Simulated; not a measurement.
Harmonic frequencies (cm⁻¹) at PBE0-D4/def2-TZVP from the program: 76, 107, 195, 399, 527, 599, 658, 809, 885, 926, 950, 951, 972, 1043, 1083, 1132, 1349, 1424, 2226, 2229, 2234, 2599, 3059, 3125.

Each molecule was computed in one conformer, which needn't be the lowest.

Which molecule is it?
A. `BC[SiH2]F`
B. `FBC[SiH3]`
C. `B[SiH2]CF`
D. `BC(F)[SiH3]`

B.

Wall-clock times of runs on species here: PBE0-D4/def2-TZVP vibrational analysis (4 runs), 1.7 to 2.5 min each. They ran on 2 threads of Arm Neoverse V1 or Arm Neoverse V2. Shared hosts; development build.
